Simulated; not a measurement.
Question: Cm72+, configuration [Ar] 3d6. Calculated with a radial shooting solver on a logarithmic mesh with Libxc functionals: non-relativistic Kohn-Sham, LB94 model potential, spin-polarised, spherical densities, point nucleus; open shells are filled with parallel spins first (spin-orbit coupling, left out, can overturn this in heavy ions); relativity is left out, which matters for an element this heavy. Some entries of the table are withheld. Estimate them.

| orbital | occ. | eigenvalue (eV) | <1/r> (bohr^-1) |
|---|---|---|---|
| 1s down | 1 | -115368.4 | 95.49 |
| 1s up | 1 | -115367.3 | 95.49 |
| 2s up | 1 | -24503.48 | 22.81 |
| 2s down | 1 | -24497.76 | 22.82 |
| 2p up | 3 | -23951.52 | (1) |
| 2p down | 3 | -23949.99 | (2) |
| 3s up | 1 | -9675.711 | 9.403 |
| 3s down | 1 | -9648.481 | 9.383 |
| 3p up | 3 | -9429.518 | (3) |
| 3p down | 3 | -9400.116 | (4) |
| 3d up | 5 | -9002.929 | (5) |
| 3d down | 1 | -8973.487 | (6) |

Answer: 
(1) 2p up <1/r> (bohr^-1): 22.84
(2) 2p down <1/r> (bohr^-1): 22.85
(3) 3p up <1/r> (bohr^-1): 9.373
(4) 3p down <1/r> (bohr^-1): 9.357
(5) 3d up <1/r> (bohr^-1): 9.298
(6) 3d down <1/r> (bohr^-1): 9.301

The calculation behind this needed 0.14 s on one thread (processor not recorded).
